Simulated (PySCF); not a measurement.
Gas-phase reaction: GaCl₂NH₂ + GaH₃.NH₃ = Cl₂ + Ga₂H₆ + 2 NH

Method: PySCF energies plus ideal-gas RRHO corrections (1 bar). † marks an energy on the PBE0/def2-TZVP geometry and frequencies; other levels use their own. 6-31G* has spherical d functions here. Open shells (unrestricted): NH (multiplicity 3); the rest are closed-shell singlets. B3LYP is the form with VWN-RPA correlation. Ga: all electrons, no relativistic terms. Adducts (GaH₃.NH₃) have no counterpoise correction, and HF, PBE, BLYP, B3LYP and PBE0 lack dispersion. GaCl₂NH₂, GaH₃.NH₃, Ga₂H₆: computed as isolated molecules; such fragments, hydroxides, amides, oligomers or adducts are transient or little studied in the gas. Warning, point group unlike the PBE0 one: GaCl₂NH₂ (PBE/def2-SVP).

```csv
level,"ΔH°(298 K), kJ"
B3LYP/def2-TZVP†,…
BLYP/def2-TZVP†,1159
HF/6-31G*,905
HF/def2-TZVP†,…
PBE/def2-SVP,…
PBE0/def2-QZVP†,1196
ωB97M-V/def2-TZVP†,1215
```

Some entries are withheld; supply them.


- B3LYP/def2-TZVP†, ΔH°(298 K), kJ: 1173
- HF/def2-TZVP†, ΔH°(298 K), kJ: 917
- PBE/def2-SVP, ΔH°(298 K), kJ: 1247
